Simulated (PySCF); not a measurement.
# $^{29}$Si chemical shifts

[PySCF 2.14: structure optimised with GFN2-xTB; σ from GIAO-PBE0/pcSseg-1; a single conformation; non-relativistic Hamiltonian; no solvent model; equivalent nuclei averaged]

Shieldings were converted by a linear fit to measured shifts: $^{29}$Si (scatter 8.9 ppm rms, 25.8 ppm with the 6 outliers that the fit left out vs TMS, solution or neat liquid). Occasional misses reach two or three times the rms, and more in compound classes unlike the fitted ones.

Q: Give the $^{29}$Si shifts of `C#C[Si](O)(O)C#C`, `C#C[SiH2]/C=C/S[SiH3]`, `CC(=O)N[C@@H]1CN[SiH2]C1`, `C#CC#C[C@H]1C[SiH2]CS1`, `FP(F)[SiH3]`, `S[SiH2][SiH2]c1ccccn1`.

A: 
```tsv
compound	environment	δ (ppm)
C#C[Si](O)(O)C#C	silicon bonded to 2 C, 2 O	-66.7
[CH:1]#[C:2][SiH2:3]/[CH:4]=[CH:5]/[S:6][SiH3:7]	Si7: silicon bonded to S, 3 H	-62.7
[CH:1]#[C:2][SiH2:3]/[CH:4]=[CH:5]/[S:6][SiH3:7]	Si3: silicon bonded to 2 C, 2 H	-66.0
CC(=O)N[C@@H]1CN[SiH2]C1	silicon bonded to C, N, 2 H, in a 5-membered ring	-31.1
C#CC#C[C@H]1C[SiH2]CS1	silicon bonded to 2 C, 2 H, in a 5-membered ring	-25.2
FP(F)[SiH3]	silicon bonded to P, 3 H	-71.2
[SH:1][SiH2:2][SiH2:3][c:4]1[cH:5][cH:6][cH:7][cH:8][n:9]1	Si2: silicon bonded to S, Si, 2 H	-58.4
[SH:1][SiH2:2][SiH2:3][c:4]1[cH:5][cH:6][cH:7][cH:8][n:9]1	Si3: silicon bonded to C, Si, 2 H	-83.2
```

Time and hardware: 6 timed runs behind this (PBE0/pcSseg-1 NMR shielding; inputs of 7 to 21 atoms) took 4.5 s to 1.7 min of wall time each (median 38 s), on one thread of various AMD EPYC and Arm Neoverse processors. The hosts were shared with other jobs.
